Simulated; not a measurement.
Reactions of `F[SiH2][AlH][Cl]`.

Computed with an electronic-structure code on PBE0-D4/def2-TZVP structures; ΔE is electronic, products minus reactants. CCSD(T)/CBS adds triple-zeta CCSD(T) − MP2 to the extrapolated MP2 energy (def2 sets, frozen cores). This one scheme is used for every species. def2 core potentials past Kr. For Ge, Zr outer-core shells are correlated without core-valence functions, which leaves a few kJ/mol of doubt a bond. Scalar relativity is left out up to krypton. Each species was taken in one conformer, which may not be the lowest.

(1) Order these by ΔE at CCSD(T)/CBS, lowest first. (An estimate is asked.)
A. `F[SiH2][AlH][Cl]` + H₂O → `[OH][AlH][Cl]` + `F[SiH3]`
B. `F[SiH2][AlH][Cl]` + `C#[C][Zr]([Cl])([Cl])[Cl]` → `C#C[SiH2][AlH][Cl]` + `[F][Zr]([Cl])([Cl])[Cl]`
C. `F[SiH2][AlH][Cl]` + `CC[SiH2]P` → `P[SiH2][AlH][Cl]` + `CC[SiH2]F`
D. `F[SiH2][AlH][Cl]` + CH₃NH₂ → `CN[SiH2]F` + `[AlH2][Cl]`
E. `F[SiH2][AlH][Cl]` + `C[SiH2]N[SiH3]` → `C[SiH2]N[SiH2]F` + `[SiH3][AlH][Cl]`
F. `F[SiH2][AlH][Cl]` + `[SiH3]N[CH2][GeH3]` → `F[SiH2][AlH][NH][SiH3]` + `Cl[CH2][GeH3]`
G. `F[SiH2][AlH][Cl]` + `C#CO` → `C#CO[SiH2]F` + `[AlH2][Cl]`

Largest T1 diagnostic: 0.016, for `[F][Zr]([Cl])([Cl])[Cl]`.

Results:

(1) A (-151.4 kJ/mol), G (-116.4 kJ/mol), D (-85.2 kJ/mol), B (-68.1 kJ/mol), E (-46.0 kJ/mol), C (-28.0 kJ/mol), F (+40.7 kJ/mol).

Wall-clock times of runs on species here: PBE0-D4/def2-TZVP vibrational analysis (19 runs), 0.8 s to 4.3 min each. They ran on 2 to 4 threads of various AMD EPYC, Arm Neoverse and Intel Xeon processors (where recorded), plus one NVIDIA H100 GPU for one of the runs. Some shared hosts and GPUs; development build.
